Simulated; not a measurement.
Reactions of BFH6Si2 (`FB[SiH2][SiH3]`).

Program: an electronic-structure code. Geometries: PBE0-D4/def2-TZVP. ΔE: electronic, gas phase. CBS: MP2 limit from def2 TZ/QZ plus the TZ coupled-cluster correction, frozen cores. This one scheme is used for every species. For Br, Ga, Ge outer-core shells are correlated without core-valence functions, which leaves a few kJ/mol of doubt a bond. Scalar relativity is left out up to krypton. One conformer a species, not always the lowest.

**Question.** Order these by ΔE at CCSD(T)/CBS, lowest first. (Best estimate.)
A. `FB[SiH2][SiH3]` + `C[O][Ga]([OH])[Br]` → `C[O][Ga]([Br])[O][SiH3]` + `FB[SiH3]`
B. `FB[SiH2][SiH3]` + `O[SiH3]` → `FBO[SiH3]` + `[SiH3][SiH3]`
C. `FB[SiH2][SiH3]` + `COB(O)F` → `COB(F)O[SiH3]` + `FB[SiH3]`
D. `FB[SiH2][SiH3]` + `BNC` → `BN(C)[SiH2][SiH3]` + `BF`
E. `FB[SiH2][SiH3]` + `[SiH3]OCS` → `FBOCS` + `[SiH3][SiH2][SiH3]`
F. `FB[SiH2][SiH3]` + `C[SiH](O)F` → `O[SiH](F)[SiH2][SiH3]` + `CBF`
G. `FB[SiH2][SiH3]` + `[CH3][GeH]([SiH3])[Cl]` → `[SiH3]B[SiH2][SiH3]` + `[CH3][GeH]([F])[Cl]`

**Answer.** B (-174.6 kJ/mol), E (-99.4 kJ/mol), A (-89.7 kJ/mol), C (-80.8 kJ/mol), D (-55.9 kJ/mol), F (-20.1 kJ/mol), G (+90.5 kJ/mol).

Largest T1 diagnostic: 0.015, for `[SiH3]B[SiH2][SiH3]`.

Wall-clock times of runs on species here: PBE0-D4/def2-TZVP vibrational analysis (19 runs), 2.1 s to 9.2 min each. They ran on 2 to 4 threads of various AMD EPYC, Arm Neoverse and Intel Xeon processors (where recorded), plus one NVIDIA H100 GPU for one of the runs. Some shared hosts and GPUs; development build.
